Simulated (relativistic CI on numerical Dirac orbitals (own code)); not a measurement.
Computed by Dirac-Coulomb-Breit CI, KLI orbitals optimised for each configuration, a model potential for QED, unscaled Slater integrals (own radial code, finite nucleus).

Configuration list (outside the closed core [Ar] 3d10): 4s2 4p6 4d7, 4s2 4p6 4d6 4f, 4s2 4p5 4d8, 4s 4p6 4d8, 4s2 4p5 4d7 4f, 4s 4p6 4d7 4f, 4s2 4p6 4d6 5s, 4s2 4p6 4d5 4f 5s, 4s2 4p6 4d6 5p, 4s2 4p5 4d7 5s, 4s2 4p6 4d6 5f, 4p6 4d8 4f, 4s2 4p6 4d5 5s 5p, 4s 4p6 4d7 5s, 4s2 4p6 4d6 6s, 4p6 4d9, 4p5 4d10, 4p5 4d9 4f, 4s2 4p6 4d5 5s2, 4s2 4p6 4d4 4f 5s2, 4s2 4p5 4d5 4f 5s2, 4s 4p6 4d5 4f 5s2, 4p6 4d8 5s, 4p5 4d9 5s, 4p5 4d8 4f 5s, 4p6 4d7 5s2, 4p6 4d6 4f 5s2, 4p5 4d8 5s2, 4p5 4d7 4f 5s2. Double excitations out of closed p, d and f shells are left out; levels of such configurations are missing from the list, as are those of other unlisted configurations, and high levels can miss mixing partners.

At this charge energies of transitions that change n are usually good to better than 1 %, and those within a shell (Δn = 0) to a few per cent.

Outline of the computed level scheme of Fr XLV. Lowest level of each configuration: 4s2 4p6 4d7 4F_9/2 at 0.000 eV; 4s2 4p6 4d6 4f 4G°_9/2 at 254.518 eV; 4s2 4p5 4d8 4G°_11/2 at 259.067 eV.

Some strong electric-dipole decays among the lowest 45 levels: 4s2 4p5 4d8 4D°_7/2 → 4s2 4p6 4d7 4F_9/2 (2.1e+11 s⁻¹); 4s2 4p6 4d6 4f 2G°_9/2 → 4s2 4p6 4d7 4F_9/2 (2.1e+11 s⁻¹); 4s2 4p6 4d6 4f 4D°_1/2 → 4s2 4p6 4d7 2P_3/2 (4.2e+10 s⁻¹); 4s2 4p5 4d8 4F°_9/2 → 4s2 4p6 4d7 4F_9/2 (4.0e+10 s⁻¹); 4s2 4p5 4d8 2D°_5/2 → 4s2 4p6 4d7 2D_5/2 (3.6e+10 s⁻¹); 4s2 4p6 4d6 4f 2F°_7/2 → 4s2 4p6 4d7 4F_9/2 (2.6e+10 s⁻¹); 4s2 4p6 4d6 4f 2D°_3/2 → 4s2 4p6 4d7 2D_5/2 (2.6e+10 s⁻¹); 4s2 4p5 4d8 2D°_5/2 → 4s2 4p6 4d7 2P_3/2 (1.6e+10 s⁻¹).

LS names give the leading component of a level, which can be under half, so a name can repeat, a term be missing and a line seem to break the LS rules.

Timing: the run behind this took 17 s (wall time) on one thread of Intel Xeon Platinum 8375C (Ice Lake). The host was shared with other jobs.
